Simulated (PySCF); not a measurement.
Intended: COS, charge +1, doublet, at a GFN2-xTB geometry (a state made from the parent by changing its charge; the spin is typed, not shown lowest), PBE0/cc-pVDZ (PySCF).

Input for PySCF:
```python
from pyscf import gto, scf, dft

mol = gto.Mole()
mol.atom = '''
    O    -0.00000000   -0.00000000   -1.68367357
    C    -0.00000000   -0.00000000   -0.55245671
    S     0.00000000    0.00000000    1.04900805
'''
mol.basis = 'cc-pvdz'
mol.charge = 1
mol.spin = 1
mol.verbose = 3
mol.build()

mf = dft.UKS(mol)
mf.xc = '25*HF + 0.75*PBE, PBE'
mf.kernel()
```

Output, abridged:

```
converged SCF energy = -1563.98521886441  <S^2> = 0.96802901  2S+1 = 2.207287
```

Question: Find the mistake and give the fix.

Answer: Exact exchange was typed in per cent. The run ends without an error, but with the wrong result: -1563.98522 Eh against -510.87764 Eh for the correct input (-1053.11 Eh). Signs: functional in use 25*HF + 0.75*PBE, PBE in place of pbe0; <S^2> 0.97 in place of 0.76. Mend: '0.25*HF + 0.75*PBE, PBE'.
```diff
 mf = dft.UKS(mol)
-mf.xc = '25*HF + 0.75*PBE, PBE'
+mf.xc = 'pbe0'
 mf.kernel()
```
